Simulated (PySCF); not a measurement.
Highest occupied level (eV) of eight silicon and germanium compounds: PBE beside M06-2X, computed with PySCF for isolated molecules in the bases named; differences from unrounded values. The eight are the first of their class met in an unordered collection, after screening for sound electronic states; none was chosen by its value. Each molecule has one DFT geometry for both levels.

```
molecule                                         basis  M06-2X    PBE  difference
-------------------------------------------  ---------  ------  -----  ----------
F₄H₂SSi₂, SMILES F[Si](F)(F)S[SiH2]F         def2-TZVP   -9.97  -7.48        2.49
CH8N2Si3, SMILES [SiH2]1C([SiH3])=N[Si@H]1N  def2-TZVP   -7.37  -5.02        2.35
CH6ClGeN, SMILES [Cl][Ge@@H]([NH2])[CH3]     def2-TZVP   -9.21  -6.31        2.90
CH4BrFOSi, SMILES CO[SiH](F)Br               def2-TZVP  -10.07  -7.32        2.75
C3H5NSi2, SMILES C#CC1=N[SiH2][SiH2]1        def2-TZVP   -8.27  -5.69        2.58
C2H2O3Si, SMILES O1C(=O)[SiH2]C1=O           def2-TZVP   -9.47  -6.56        2.90
CH8N2Si2, SMILES N[Si@@H]1[SiH2]CN1          def2-TZVP   -7.74  -5.32        2.42
C₄H₁₀OSi, SMILES C=C[C@H]([SiH3])CO          def2-TZVP   -8.38  -6.14        2.24
```

PBE lies below M06-2X in 0 and above it in 8 of the eight; the mean signed difference is 2.58 and the largest 2.90 eV.
